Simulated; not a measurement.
Level of theory: frozen-core CCSD(T)/def2-SVPD // PBE0-D3(BJ)/def2-SVP run with an electronic-structure code.

Input:
```yaml
crystal:
  periodic: [false, false, false]
  atoms:
    - { symbol: P, position_ang: [-1.050897, 1.739014, 0.954155] }
    - { symbol: P, position_ang: [0.684862, 2.070191, -0.533134] }
    - { symbol: B, position_ang: [-0.548623, -1.355966, 0.435457] }
    - { symbol: B, position_ang: [1.00949, -0.710889, 1.019845] }
    - { symbol: B, position_ang: [-1.094058, 1.09357, -1.033323] }
    - { symbol: B, position_ang: [0.890012, 1.029867, 1.268024] }
    - { symbol: B, position_ang: [-0.514607, -0.066855, 1.653445] }
    - { symbol: B, position_ang: [0.784774, -1.101558, -0.707068] }
    - { symbol: B, position_ang: [-0.878692, -0.650265, -1.17028] }
    - { symbol: B, position_ang: [0.483498, 0.390595, -1.617656] }
    - { symbol: B, position_ang: [1.681393, 0.352134, -0.228203] }
    - { symbol: B, position_ang: [-1.712501, -0.028394, 0.263992] }
    - { symbol: H, position_ang: [-0.939828, -2.447419, 0.742516] }
    - { symbol: H, position_ang: [1.744254, -1.32708, 1.740153] }
    - { symbol: H, position_ang: [-1.809857, 1.767972, -1.718535] }
    - { symbol: H, position_ang: [1.48023, 1.662336, 2.097679] }
    - { symbol: H, position_ang: [-0.863747, -0.184433, 2.795917] }
    - { symbol: H, position_ang: [1.367877, -2.007117, -1.234848] }
    - { symbol: H, position_ang: [-1.499215, -1.222942, -2.021987] }
    - { symbol: H, position_ang: [0.824691, 0.590886, -2.750986] }
    - { symbol: H, position_ang: [2.857729, 0.525612, -0.392841] }
    - { symbol: H, position_ang: [-2.896785, -0.119159, 0.437772] }
basis:
  gaussian: { orbitals: def2-SVPD }
correlation:
  method: ccsd_t
```

Output:

```
Functional definition: HF
3205 factors; integrals over basis functions are off by at most 6.3e-4 eV
mean field evaluation 1: about -25401.7452 eV, gradient 4.8e1 eV
mean field evaluation 2: about -25402.2259 eV, gradient 4.8e1 eV
mean field evaluation 4: about -25410.4107 eV, gradient 8.1e0 eV
mean field evaluation 8: about -25410.6706 eV, gradient 4.0e-1 eV
mean field evaluation 16: about -25401.7471 eV, gradient 4.8e1 eV
mean field -25410.67143175 eV, -933.8249511451 hartree, gradient 2.1e-6 eV, S^2 0.000000; 0 other end points of the search recorded, 0 dependent functions left out
20 core orbitals not correlated
reference -25410.67143175 eV, -933.8249511451 hartree; 25, 25 occupied and 283, 283 virtual orbitals, 3205 factors
second order -34.92751910 eV of doubles, -0.00000000 eV of singles
cycle   1  -34.69858790 eV  change    2.3e-1 eV  update   1.8e-1
cycle   2  -35.94296646 eV  change    -1.2e0 eV  update   5.3e-2
cycle   3  -36.14443942 eV  change   -2.0e-1 eV  update   1.9e-2
cycle   4  -36.13505621 eV  change    9.4e-3 eV  update   4.4e-3
cycle   5  -36.13364677 eV  change    1.4e-3 eV  update   2.0e-3
cycle   6  -36.13361413 eV  change    3.3e-5 eV  update   6.2e-4
cycle   7  -36.13288561 eV  change    7.3e-4 eV  update   2.4e-4
cycle   8  -36.13293949 eV  change   -5.4e-5 eV  update   7.4e-5
cycle   9  -36.13299405 eV  change   -5.5e-5 eV  update   2.9e-5
perturbative correction -2.11316594 eV, -0.0776574161 hartree
Total energy: -25448.91759174 eV, -935.2304716007 hartree
```

Cost: about 9 core-minutes (a rough figure).
